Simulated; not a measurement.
Total energies of 1-ethyl-3-methylimidazolium tris(triflyl)methide, `CCn1cc[n+](C)c1.O=S(=O)([C-](S(=O)(=O)C(F)(F)F)S(=O)(=O)C(F)(F)F)C(F)(F)F` from the program at PBE-D4/def2-SVP, gas phase (1 Eh = 27.2114 eV = 2625.5 kJ/mol). The reference geometry is relaxed at r2SCAN-D4/def2-SVP.

```tsv
state	geometry	energy (Eh)
charge 0 singlet	reference	-3037.37843
charge 1 doublet	reference	-3037.07598
charge -1 doublet	reference	-3037.37251
charge -1 doublet	relaxed at r2SCAN-D4/def2-SVP	-3037.40138
```

Single mean-field runs in def2-SVP are fitted with def2-universal-jkfit.

Problem. Work out the vertical ionisation energy to the doublet.

Solution. E(charge 1 doublet) − E(charge 0 singlet) = -3037.07598 − (-3037.37843) = 0.30245 Eh = 8.23 eV. For comparison, −ε of the highest occupied level is 5.73 eV at this level, 2.50 eV less.

Problem. Work out the vertical electron affinity, to the doublet.

Solution. E(charge 0 singlet) − E(charge -1 doublet) = -3037.37843 − (-3037.37251) = -0.00592 Eh = -0.16 eV; negative, so the extra electron isn't bound. The basis lacks diffuse functions, which makes affinities too small.

Problem. Give the fundamental gap IE − EA, the Mulliken electronegativity (IE + EA)/2 and the hardness (IE − EA)/2.

Solution. From the values in Eh: IE − EA = 0.30245 − (-0.00592) = 0.30837 Eh = 8.39 eV; (IE + EA)/2 = 4.03 eV; (IE − EA)/2 = 4.20 eV. The HOMO–LUMO gap of the same run is 3.31 eV, 5.08 eV smaller than the fundamental gap.

Problem. How much does the charge -1 doublet relax, and what is the adiabatic electron affinity?

Solution. Relaxation: -3037.37251 − (-3037.40138) = 0.02887 Eh = 0.79 eV. Adiabatic electron affinity: 0.02295 Eh = 0.62 eV, without zero-point energy. 

At PBE-D4/def2-SVP the gap within one spin of the charge 1 doublet nearly closes, so an electron or hole may be smeared out by delocalisation error. At PBE-D4/def2-SVP the highest occupied level of the charge -1 doublet lies above zero (up to 2.51 eV). By energy differences it is unbound by 0.16 eV (vertical, to the charge 0 singlet, at PBE-D4/def2-SVP) and held by the finite basis. At PBE-D4/def2-SVP the highest occupied level of the relaxed charge -1 doublet lies above zero (up to 1.19 eV). By energy differences its removal costs 0.62 eV (each at its own geometry, to the charge 0 singlet, at PBE-D4/def2-SVP); self-interaction error and the lack of diffuse functions both raise the level.

Run times: 4 timed runs behind this (PBE-D4/def2-SVP single point; inputs of 41 atoms) took 7 to 15 s of wall time each, on one NVIDIA H100 GPU, with 2 threads of AMD EPYC 7R13. Launch command: `dft run in.yaml --threads 2 --pin off --events-out ev --progress --plain --max-ram 32768MiB --backend cuda --devices 0, --max-vram 18GiB`. The hosts and some GPUs were shared, and the program was a development build.
